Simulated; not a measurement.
Reaction (ligand exchange at the Al–C bond): `[CH3][AlH][CH]=N` + `FCS` → `[CH3][AlH][S]CF` + `C=N`

Calculated with an electronic-structure code (gas phase, PBE0-D4/def2-TZVP geometries, no zero-point term in ΔE). CCSD(T)/CBS adds triple-zeta CCSD(T) − MP2 to the extrapolated MP2 energy (def2 sets, frozen cores). This one scheme is used for every species. Functionals use def2-TZVPP. B3LYP here is the variant with VWN-RPA as its local correlation; programs differ in this. Each species was taken in one conformer, which may not be the lowest.

`[CH3][AlH][CH]=N`:

```xyz
10

C     0.737   -0.755   -1.404
Al   -0.332    0.659   -0.610
C    -0.652    0.632    1.348
N    -0.100   -0.335    1.974
H     0.163   -1.313   -2.152
H     1.084   -1.457   -0.643
H     1.610   -0.349   -1.925
H    -0.966    1.844   -1.466
H    -1.253    1.378    1.897
H    -0.291   -0.305    2.981
```

`FCS`:

Cartesian coordinates in Å:
```
F -0.126 -1.517 0.141
C -0.357 -0.167 0.265
S 0.263 0.779 -1.121
H 0.097 0.170 1.197
H -1.435 -0.001 0.291
H 1.558 0.736 -0.772
```

`[CH3][AlH][S]CF`:

```xyz
11

C     1.220   -1.756    1.236
Al    0.092   -0.688    0.070
S     0.439    1.472   -0.066
C    -0.976    1.950   -1.085
F    -2.103    2.143   -0.322
H     0.622   -2.225    2.024
H     2.002   -1.165    1.717
H     1.700   -2.568    0.680
H    -1.068   -1.246   -0.856
H    -0.727    2.896   -1.569
H    -1.200    1.185   -1.830
```

`C=N`:

Cartesian coordinates in Å:
```
C 0.298 0.045 -0.248
N -0.235 -0.441 0.786
H -0.197 0.732 -0.945
H 1.328 -0.225 -0.486
H -1.195 -0.110 0.892
```

(1) Is it downhill or uphill in electronic energy at CCSD(T)/CBS, and by how much? (An estimate is asked.)

(2) What do these levels give: PBE-D4, r2SCAN-D4, B3LYP-D4, r2SCAN, PBE0, B3LYP, HF/def2-TZVPP, SCS-MP2/def2-TZVPP, HF/def2-QZVPP, MP2/def2-QZVPP, SCS-MP2/def2-QZVPP, CCSD/CBS(def2)? (Estimate.)

Largest T1 diagnostic among the species: 0.012.

Answers

(1) Computed: Downhill: ΔE = -126.2 kJ/mol.

(2) The calculation gave: PBE-D4 -124.7, r2SCAN-D4 -129.2, B3LYP-D4 -123.6, r2SCAN -128.9, PBE0 -126.0, B3LYP -121.2, HF/def2-TZVPP -126.1, SCS-MP2/def2-TZVPP -125.4, HF/def2-QZVPP -125.2, MP2/def2-QZVPP -129.8, SCS-MP2/def2-QZVPP -126.3, CCSD/CBS(def2) -125.5 kJ/mol.

Wall times of runs on species here (5 to 11 atoms): PBE-D4/def2-TZVPP single point (4 runs), 1.2 to 2.6 s each on 2 to 4 threads; B3LYP-D4/def2-TZVPP single point (4 runs), 0.95 to 4.6 s each on 2 to 4 threads; r2SCAN-D4/def2-TZVPP single point (4 runs), 2.2 to 4.8 s each on 2 to 4 threads; CCSD(T)/def2-QZVPP single point, 21 s on 2 threads; PBE0-D4/def2-TZVP relaxation (4 runs), 8.5 to 63 s each on 2 to 4 threads; PBE0-D4/def2-TZVP vibrational analysis (3 runs), 11 s to 2 min each on 2 threads. They ran on Arm Neoverse V1 or Arm Neoverse V2 (where recorded). Some hosts were shared with other jobs. The program was a development build.
